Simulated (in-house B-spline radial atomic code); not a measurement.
Fl⁸⁺. Computed with a B-spline radial atomic code. Model: all-electron spherical atom, spin shells full or empty, radial basis limit, no spin-orbit coupling, Breit or QED, empty-state partial waves extrapolated as (l+1/2)^-4, RPA, G0W0 and static COHSEX of the highest shell as one setting changes (uncorrelated shells keep exact exchange).

Configuration taken from the isoelectronic series.

Empty levels are discrete states of a finite basis, so the steps are uneven.

Without the two-electron picture change, core correlation of heavy ions comes too large.

Given: element Fl; charge 8; filled core Rn; hamiltonian one-electron scalar X2C; mean-field start Hartree-Fock; highest l of empty states 9; nuclear rms radius 6.1036 fm; lowest nl shells left uncorrelated 14; highest mean-field shell 7s up; box radius 7.7 bohr.

Shell: 5f 7 7, 6d 5 0, 7s 1 0 (electrons up and down).

```json
{"highest empty level kept (hartree)": "27", "RPA correlation energy (hartree)": "-1.3867", "G0W0 level (eV)": "-113.36", "G0W0 minus most complete (meV)": "114", "COHSEX level (eV)": "-114.76", "linearised minus solved G0W0 (meV)": "0.1"}
{"highest empty level kept (hartree)": "54", "RPA correlation energy (hartree)": "?", "G0W0 level (eV)": "?", "G0W0 minus most complete (meV)": "?", "COHSEX level (eV)": "?", "linearised minus solved G0W0 (meV)": "?"}
{"highest empty level kept (hartree)": "94.5", "RPA correlation energy (hartree)": "-1.6222", "G0W0 level (eV)": "-113.46", "G0W0 minus most complete (meV)": "18.3", "COHSEX level (eV)": "-115.02", "linearised minus solved G0W0 (meV)": "0.1"}
{"highest empty level kept (hartree)": "162", "RPA correlation energy (hartree)": "-1.6521", "G0W0 level (eV)": "-113.47", "G0W0 minus most complete (meV)": "6.6", "COHSEX level (eV)": "-115.05", "linearised minus solved G0W0 (meV)": "0.1"}
{"highest empty level kept (hartree)": "270", "RPA correlation energy (hartree)": "-1.669", "G0W0 level (eV)": "-113.47", "G0W0 minus most complete (meV)": "2", "COHSEX level (eV)": "-115.07", "linearised minus solved G0W0 (meV)": "0.1"}
{"highest empty level kept (hartree)": "486", "RPA correlation energy (hartree)": "?", "G0W0 level (eV)": "?", "G0W0 minus most complete (meV)": "?", "COHSEX level (eV)": "?", "linearised minus solved G0W0 (meV)": "?"}
{"highest empty level kept (hartree)": "810", "RPA correlation energy (hartree)": "-1.6733", "G0W0 level (eV)": "-113.48", "G0W0 minus most complete (meV)": "0.4", "COHSEX level (eV)": "-115.07", "linearised minus solved G0W0 (meV)": "0.1"}
{"highest empty level kept (hartree)": "1620", "RPA correlation energy (hartree)": "-1.6741", "G0W0 level (eV)": "-113.48", "G0W0 minus most complete (meV)": "0.1", "COHSEX level (eV)": "-115.07", "linearised minus solved G0W0 (meV)": "0.1"}
{"highest empty level kept (hartree)": "3240", "RPA correlation energy (hartree)": "-1.6743", "G0W0 level (eV)": "-113.48", "G0W0 minus most complete (meV)": "0", "COHSEX level (eV)": "-115.07", "linearised minus solved G0W0 (meV)": "0.1"}
{"highest empty level kept (hartree)": "6750", "RPA correlation energy (hartree)": "-1.6743", "G0W0 level (eV)": "-113.48", "G0W0 minus most complete (meV)": "0", "COHSEX level (eV)": "-115.07", "linearised minus solved G0W0 (meV)": "0.1"}
{"highest empty level kept (hartree)": "16200", "RPA correlation energy (hartree)": "-1.6743", "G0W0 level (eV)": "-113.48", "G0W0 minus most complete (meV)": "0", "COHSEX level (eV)": "-115.07", "linearised minus solved G0W0 (meV)": "0.1"}
{"highest empty level kept (hartree)": "54000", "RPA correlation energy (hartree)": "-1.6743", "G0W0 level (eV)": "-113.48", "G0W0 minus most complete (meV)": "0", "COHSEX level (eV)": "-115.07", "linearised minus solved G0W0 (meV)": "0.1"}
```

Q: What follows for highest empty level kept = 486?

A: RPA correlation energy -1.6719 hartree; G0W0 level -113.48 eV; G0W0 minus most complete 0.9 meV; COHSEX level -115.07 eV; linearised minus solved G0W0 0.1 meV.

Q: What follows for highest empty level kept = 54?

A: RPA correlation energy -1.5538 hartree; G0W0 level -113.43 eV; G0W0 minus most complete 47.1 meV; COHSEX level -114.94 eV; linearised minus solved G0W0 0.1 meV.

Time and hardware: 12 timed runs behind this took 2.5 to 3.5 s of wall time each (median 3.2 s), on one thread of Arm Neoverse N1. The hosts were shared with other jobs.
